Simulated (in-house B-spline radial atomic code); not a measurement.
Pa²⁺: [Rn] (5f5/2)2 (10p1/2)1 (an excited or competing configuration)

All numbers are computed (Dirac-Hartree-Fock, average of the jj configuration; Fermi nucleus of rms radius 5.69952 fm) with a B-spline radial code for spherical atoms, not measured.

Screening seen three ways: the hydrogenic charge with the same mean radius, Z_r = [3n² - l(l+1)]/(2<r>), the one with the same energy, Z_e = n√(-2ε), and Slater's rules. Values are occupation-weighted means over j. An effective charge above Z reflects the relativistic contraction of the inner shells.

```
shell  electrons   ε (eV)  <r> (bohr)     Z_r    Z_e  Slater
   1s          2  -113430     0.01388  108.08  91.31   90.70
   2s          2   -21300     0.05748  104.39  79.13   86.85
   2p          6   -18084     0.05337   93.68  72.92   86.85
   3s          2    -5454      0.1495   90.33  60.06   79.75
   3p          6  -4531.8      0.1527   81.88  54.75   79.75
   3d         10  -3578.7      0.1404   74.81  48.65   69.85
   4s          2    -1439      0.3255   73.73  41.14   63.25
   4p          6  -1128.6      0.3475   66.19  36.43   63.25
   4d         10  -768.99      0.3632   57.82  30.07   51.85
   4f         14  -402.48       0.362   49.72  21.76   40.45
   5s          2  -346.17      0.6871   54.58  25.22   33.35
   5p          6  -246.95      0.7664   47.63  21.30   33.35
   5d         10  -126.57        0.91   37.91  15.25   19.85
   6s          2  -75.426       1.532   35.25  14.13   11.55
   6p          6  -48.372       1.823   29.07  11.31   11.55
   5f          2  -28.108       1.452   21.70   7.19   12.65
  10p          1  -3.3274       18.19    8.19   4.95    3.00
```

The least bound orbital is 10p1/2 at -3.327 eV, and it is also the most diffuse (<r> = 18.19 bohr).

For the 1s electron the small component carries 12.4 % of the norm, the zero-frequency Breit interaction raises the level by 491.7 eV, self-energy by 334.9 eV, and vacuum polarisation lowers it by 82.2 eV.

Time and hardware: the calculation behind this needed 4 s on one thread (processor not recorded).
